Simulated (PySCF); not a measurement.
**Ac⁷¹⁺ (actinium, charge +71): Hartree-Fock from Schrödinger to Dirac-Coulomb-Breit**

Occupied: 1s1/2, 2s1/2, 2p1/2, 2p3/2, 3s1/2, 3p1/2, 3p3/2. Hartree-Fock calculated with PySCF 2.14 in an uncontracted even-tempered set (16 s from 12 bohr⁻², ratio 2.7; 14 p from 14 bohr⁻², ratio 2.7), Gaussian nucleus throughout. NR is non-relativistic, sf-X2C the spin-free one-electron X2C Hamiltonian, X2C adds the bare one-electron spin-orbit term, X2C-SNSO screens it by Boettger's factors, DC is four-component Dirac-Coulomb, and the Gaunt and Breit terms are added at first order (total energies over the DC spinors, levels after relaxing the spinors in that mean field). QED terms are absent. Levels marked empty are virtual spinors of this ion; the basis has s and p functions only, so 3d, which can lie below the n = 4 levels, is absent.

```csv
level (eV),NR,sf-X2C,X2C,X2C-SNSO
1s1/2,-100258.4,-113424.7,-113362.4,-113365.5
2s1/2,-22046.3,-25829.4,-25810.9,-25811.8
2p1/2,-21531.6,-22680.5,-25175.8,-25103.2
2p3/2,-21531.6,-22680.5,-21779.0,-21798.0
3s1/2,-8982.6,-10139.7,-10134.2,-10134.5
3p1/2,-8761.2,-9214.0,-9867.9,-9849.2
3p3/2,-8761.2,-9214.0,-8971.0,-8976.2
4s1/2 (empty),-4726.4,-5170.6,-5169.2,-5169.3
4p1/2 (empty),-4629.7,-4827.2,-5069.6,-5062.7
4p3/2 (empty),-4629.7,-4827.2,-4737.3,-4739.2
```

Q: Where do the four-component calculations put these levels?

A: 1s1/2: DC -113537.3, DC+Gaunt -113067.2, DC+Breit -113101.7; 2s1/2: DC -25839.3, DC+Gaunt -25782.8, DC+Breit -25787.6; 2p1/2: DC -25125.1, DC+Gaunt -25034.1, DC+Breit -25042.1; 2p3/2: DC -21817.1, DC+Gaunt -21760.2, DC+Breit -21768.3; 3s1/2: DC -10141.3, DC+Gaunt -10127.4, DC+Breit -10129.0; 3p1/2: DC -9855.1, DC+Gaunt -9832.4, DC+Breit -9835.0; 3p3/2: DC -8980.6, DC+Gaunt -8966.0, DC+Breit -8968.7; 4s1/2 (empty): DC -5171.6, DC+Gaunt -5166.3, DC+Breit -5167.1; 4p1/2 (empty): DC -5064.9, DC+Gaunt -5056.3, DC+Breit -5057.5; 4p3/2 (empty): DC -4740.7, DC+Gaunt -4735.3, DC+Breit -4736.4 (eV).

```json
{"Hamiltonian": "NR", "E (hartree)": "-17813.8711", "E − E(DC) (hartree)": "1952.4413", "CPU seconds": "0.34"}
{"Hamiltonian": "sf-X2C", "E (hartree)": "-19689.4779", "E − E(DC) (hartree)": "76.8345", "CPU seconds": "0.25"}
{"Hamiltonian": "X2C", "E (hartree)": "-19756.9527", "E − E(DC) (hartree)": "9.3597", "CPU seconds": "0.25"}
{"Hamiltonian": "X2C-SNSO", "E (hartree)": "-19753.5768", "E − E(DC) (hartree)": "12.7356", "CPU seconds": "0.25"}
{"Hamiltonian": "DC", "E (hartree)": "-19766.3124", "E − E(DC) (hartree)": "0.0000", "CPU seconds": "11"}
{"Hamiltonian": "DC+Gaunt", "E (hartree)": "-19735.0086", "E − E(DC) (hartree)": "31.3038", "CPU seconds": "18"}
{"Hamiltonian": "DC+Breit", "E (hartree)": "-19737.9754", "E − E(DC) (hartree)": "28.3371", "CPU seconds": "50"}
```

Weight of the small component: 1s1/2 0.118, 2s1/2 0.0281, 2p1/2 0.0280, 2p3/2 0.0242, 3s1/2 0.0107, 3p1/2 0.0106, 3p3/2 0.00958, 4s1/2 0.00501, 4p1/2 0.00516, 4p3/2 0.00466.

Koopmans' value for the highest occupied level at DC+Breit: 8968.7 eV, against an ionisation energy of 8970 ± 60 eV (theoretical estimate listed by NIST; NIST Atomic Spectra Database, ionization energies); the former lacks relaxation, correlation, QED and recoil.

The whole ladder took 82 s of wall time on 1 thread of Neoverse-V1 (shared host), launched as `OMP_NUM_THREADS=1 python relrun2.py TASK.json OUT` (a driver that calls PySCF for each Hamiltonian).
